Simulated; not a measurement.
Reactions of CHF$_{2}$NSi (`N#C[SiH](F)F`).

Computed with an electronic-structure code on PBE0-D4/def2-TZVP structures; ΔE is electronic, products minus reactants. CCSD(T)/CBS is the MP2 limit (def2-TZVPP, def2-QZVPP) plus CCSD(T) − MP2 in def2-TZVPP, frozen cores. This one scheme is used for every species. For Ge outer-core shells are correlated without core-valence functions, which leaves a few kJ/mol of doubt a bond. Scalar relativity is left out up to krypton. Each species was taken in one conformer, which may not be the lowest.

(1) Order these by ΔE at CCSD(T)/CBS, lowest first. (Best estimate.)
A. `N#C[SiH](F)F` + H–F → `F[SiH](F)F` + `C#N`
B. `N#C[SiH](F)F` + `C[SiH3]` → `N#CC[SiH3]` + `F[SiH2]F`
C. `N#C[SiH](F)F` + `[SH][GeH3]` → `F[SiH](F)[S][GeH3]` + `C#N`
D. `N#C[SiH](F)F` + `N[SiH2]F` → `F[SiH2]N[SiH](F)F` + `C#N`
E. `N#C[SiH](F)F` + `O[SiH](O)O` → `O[SiH](O)O[SiH](F)F` + `C#N`

Largest T1 diagnostic: 0.014, for `C#N`.

Answers

(1) A (-127.7 kJ/mol), E (-112.0 kJ/mol), D (-51.5 kJ/mol), C (-43.5 kJ/mol), B (+44.0 kJ/mol).

Wall times of runs on species here: PBE0-D4/def2-TZVP vibrational analysis (12 runs), 1.2 s to 2.6 min each. They ran on 2 to 4 threads of various AMD EPYC and Arm Neoverse processors (where recorded), plus one NVIDIA H100 GPU for one of the runs. Some shared hosts and GPUs; development build.
